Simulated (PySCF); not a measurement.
**Removing the step error of a finite difference**

System: cyclopentadiene (C5H6), singlet, geometry from GFN2-xTB. Level: CAMB3LYP/6-31G, polarisability run with PySCF. Sums are taken with unrounded values, so a last digit can differ.

Second differences of the energy in a field along z gave a polarisability along z of 23.619 bohr³ at step 0.02 and 23.651 bohr³ at step 0.05 (atomic units).

Question: Extrapolate to zero step.

Answer: The leading error of a symmetric difference goes as h², so A(h) = A0 + c h². Then c = (23.651 - (23.619))/(0.05² - 0.02²) = 15.6 (atomic units) and A0 = 23.619 - c × 0.02² = 23.612 bohr³. The analytic value from the same program and level is 23.612 bohr³: the smaller step missed it by 0.006, the extrapolation by 0.000.
